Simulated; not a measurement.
Reaction (substitution at a C–C bond): `CC(C)CO` + `[SH][Ti]([Cl])([Cl])[Cl]` → `C[S][Ti]([Cl])([Cl])[Cl]` + `CCCO`

Gas-phase electronic energies from the program, PBE0-D4/def2-TZVP geometries. CBS: MP2 limit from def2 TZ/QZ plus the TZ coupled-cluster correction, frozen cores. Functionals use def2-TZVPP. For Ti outer-core shells are correlated without core-valence functions, which leaves a few kJ/mol of doubt a bond. Scalar relativity is left out up to krypton. Each species was taken in one conformer, which may not be the lowest.

`CC(C)CO`:

Z-matrix (Å, degrees):
```
C
C 1 1.521
H 1 1.096 2 110.8
H 1 1.093 2 112.0 3 -121.0
H 1 1.093 2 111.1 3 119.5
C 2 1.521 1 111.1 3 -62.8
C 2 1.522 1 111.5 3 59.9
H 2 1.097 1 108.4 3 177.6
H 6 1.093 2 111.5 1 -178.8
H 6 1.092 2 111.2 1 -58.5
H 6 1.095 2 110.9 1 61.1
O 7 1.411 2 114.1 1 61.4
H 7 1.093 2 109.6 1 179.6
H 7 1.102 2 109.2 1 -63.4
H 12 0.960 7 108.4 2 -67.7
```

`[SH][Ti]([Cl])([Cl])[Cl]`:

```xyz
6

S    -1.447   -1.028    0.496
Ti    0.476    0.014   -0.046
Cl    2.016   -1.445    0.369
Cl    0.419    0.579   -2.143
Cl    0.686    1.805    1.165
H    -2.149    0.075    0.159
```

`C[S][Ti]([Cl])([Cl])[Cl]`:

```xyz
9

C    -0.793   -1.376    0.255
S     0.578   -0.553    1.125
Ti    0.812    1.270   -0.143
Cl    1.244    0.605   -2.176
Cl    2.437    2.378    0.769
Cl   -1.091    2.336   -0.121
H    -1.680   -0.744    0.254
H    -0.504   -1.623   -0.766
H    -1.003   -2.294    0.804
```

`CCCO`:

Z-matrix (Å, degrees):
```
C
C 1 1.519
H 1 1.094 2 111.3
H 1 1.092 2 111.4 3 120.2
H 1 1.093 2 111.1 3 -119.8
C 2 1.516 1 112.3 3 59.4
H 2 1.097 1 109.7 3 -61.9
H 2 1.094 1 110.5 3 -179.1
O 6 1.412 2 113.3 1 177.5
H 6 1.101 2 109.8 1 -57.8
H 6 1.094 2 109.9 1 59.5
H 9 0.961 6 108.2 2 59.3
```

Q: Is it downhill or uphill in electronic energy at CCSD(T)/CBS, and by how much? (An estimate is asked.)

A: The calculation gave: Uphill: ΔE = +9.1 kJ/mol.

Q: What do these levels give: PBE-D4, PBE0-D4, PBE0, SCS-MP2/def2-TZVPP, CCSD/def2-TZVPP, HF/def2-QZVPP? (Estimate.)

A: Computed: PBE-D4 5.1, PBE0-D4 8.1, PBE0 8.5, SCS-MP2/def2-TZVPP 9.3, CCSD/def2-TZVPP 14.7, HF/def2-QZVPP 11.7 kJ/mol.

Largest T1 diagnostic among the species: 0.026, so the coupled-cluster value is less sure than usual.

From PBE to PBE0 (25 % exact exchange), in def2-TZVPP and without D4, ΔE moves by +3.2 kJ/mol.

Wall times of runs on species here (6 to 15 atoms): PBE-D4/def2-TZVPP single point (4 runs), 2.5 to 6.5 s each; PBE0-D4/def2-TZVPP single point (4 runs), 2.6 to 8.6 s each; PBE0-D4/def2-TZVP relaxation (4 runs), 17 to 44 s each; MP2/def2-QZVPP single point (4 runs), 18 to 34 s each; PBE0-D4/def2-TZVP vibrational analysis (3 runs), 2.2 to 3.7 min each; CCSD(T)/def2-TZVPP single point (4 runs), 83 s to 6.7 min each. They ran on 2 to 8 threads of Arm Neoverse V2 or Intel Xeon Platinum 8488C (where recorded). Some hosts were shared, so the times are rough. The program was a development build.
